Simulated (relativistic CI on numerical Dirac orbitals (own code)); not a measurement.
**Ra⁷⁹⁺: sensitivity of the levels to the model**

Base calculation: Dirac-Coulomb-Breit CI, KLI orbitals optimised for each configuration, a model potential for QED, unscaled Slater integrals.

Configuration list (outside the closed core 1s2): 2s2.2p5, 2s.2p6, 2s2.2p4.3s, 2p6.3s, 2s2.2p4.3p, 2p6.3p, 2s2.2p4.3d, 2p6.3d, 2s.2p5.3s, 2s.2p5.3p, 2s.2p5.3d, 2s2.2p4.4s, 2s2.2p4.4p, 2s2.2p4.4d, 2s2.2p4.4f, 2s2.2p3.3s2. Levels of other configurations are missing.

Variants: (1) only the first 3 configurations. Shifts of the energy above 2s2.2p5 2P°_3/2, in eV, for the lowest level and the first level of each name with at least 55 % of one term (blank where a level changes its place among those of its configuration and J or its character, or is not in the variant):

```tsv
Level	Base	Δ(1)
2s2.2p5 2P°_3/2	0.0	0.0
2s2.2p5 2P°_1/2	3149.8	-0.6
2s.2p6 2S_1/2	3785.9	+0.4
2s2.2p4.3s 4P_5/2	11973.8	-0.8
2s2.2p4.3s 2P_3/2	11988.0	-0.8
2s2.2p4.3s 2S_1/2	12059.0	+1.1
2s2.2p4.3p 2P°_1/2	12236.3	
2s2.2p4.3p 4D°_7/2	13050.2	
2s2.2p4.3d 2D_3/2	13315.8	
2s2.2p4.3d 4F_9/2	13431.2	
2s2.2p4.3d 2P_1/2	13449.4	
2s2.2p4.3s 4P_3/2	15142.2	-0.2
2s2.2p4.3s 2P_1/2	15154.6	-0.4
2s2.2p4.3s 2D_5/2	15161.5	-0.6
```

At this charge energies of transitions that change n are usually good to better than 1 %, and those within a shell (Δn = 0) to a few per cent.

Ionisation energy from the two ground configurations alone: base 23298.6 eV. The NIST ASD value (theoretical) is 23300 eV.

LS names give the leading component of a level, which can be under half, so a name can repeat, a term be missing and a line seem to break the LS rules.

Time and hardware: of two timed runs behind this, the shorter took 0.05 s of wall time and the longer 0.45 s, on one thread (processor not recorded).
